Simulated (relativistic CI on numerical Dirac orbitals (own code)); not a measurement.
Ts¹⁰⁷⁺: sensitivity of the levels to the model

Base calculation: Dirac-Coulomb-Breit CI, orbitals from a KLI potential per configuration, model QED (radiative potential, 1s self-energy scaled to tabulated hydrogen-like ionisation energies up to Z = 110 and extrapolated), unscaled Slater integrals.

Configurations in the expansion (outside the closed core 1s2): 2s²2p⁶, 2s²2p⁵3s, 2s²2p⁵3p, 2s²2p⁵3d, 2s2p⁶3s, 2s²2p⁵4s, 2s²2p⁴3s², 2s²2p⁵4p, 2s²2p⁵4d, 2s2p⁶3p, 2s²2p⁵4f, 2s²2p⁴3s3p, 2s2p⁶3d, 2s²2p⁴3s3d, 2s²2p⁴3p², 2s²2p⁴3p3d. Levels of other configurations are missing.

The lowest level and the first level of each name with at least 55 % of one term (blank where a level has no safe partner in the second run):

```csv
Level,Base (eV),Shift (eV)
2s²2p⁶ ¹S0,0.0,0.0
2s²2p⁵3s ³P°2,19449.0,-0.7
2s²2p⁵3s ¹P°1,19468.0,-0.6
2s²2p⁵3p ³D3,23755.4,-1.8
2s²2p⁵3p ¹P1,23758.5,-1.6
2s²2p⁵3p ³P2,23783.8,-1.9
2s²2p⁵3p ¹S0,23899.5,-0.4
2s²2p⁵3d ³P°0,24044.9,-1.0
2s²2p⁵3d ³P°1,24057.3,-1.1
2s²2p⁵3d ³F°4,24744.5,-1.6
2s²2p⁵3d ³D°3,24778.5,-1.5
2s²2p⁵3d ¹P°1,24822.4,-1.4
2s²2p⁵4s ³P°2,30458.8,-4.5
2s²2p⁵4s ¹P°1,30464.9,-4.5
```

At this charge energies of transitions that change n are usually good to better than 1 %, and those within a shell (Δn = 0) to a few per cent.

Task: One thing was changed in a second run, which moved the levels as shown. Which?
A. Breit term removed
B. QED terms removed
C. P86 correlation estimate
D. configuration mixing switched off

Result: D. Configuration mixing switched off. Without mixing, levels that were pushed by configurations of the same parity and J return to their single-configuration places.

LS names give the leading component of a level, which can be under half, so a name can repeat, a term be missing and a line seem to break the LS rules.

Two timed runs behind this took 1.5 s of wall time each, on one thread (processor not recorded).
